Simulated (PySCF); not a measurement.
## Finite-field polarisability of Si²⁺ (silicon, charge +2)

[Ne] 3s2, closed-shell 1S. All numbers are calculated (PySCF 2.14, no relativity, point nucleus, in dyall-av2z (13s9p2d, 50 functions)). Frozen: [Ne]. Energy changes in a uniform field (μhartree):

| axis | F (au) | HF | MP2 | CCSD | CCSD(T) |
| --- | --- | --- | --- | --- | --- |
| x | 0.004 | -99.718 | -95.867 | -93.960 | -93.960 |
| x | 0.008 | -398.896 | -383.494 | -375.861 | -375.861 |

Derive α along x at CCSD(T) from the two fields.

With ΔE = −αF²/2 − γF⁴/24, α = −(16 ΔE(F) − ΔE(2F))/(6F²) = 11.74 bohr³.

And the mean polarisability at each level?

HF 12.46, MP2 11.98, CCSD 11.74, CCSD(T) 11.74 bohr³.

A double-zeta set is small for polarisabilities.
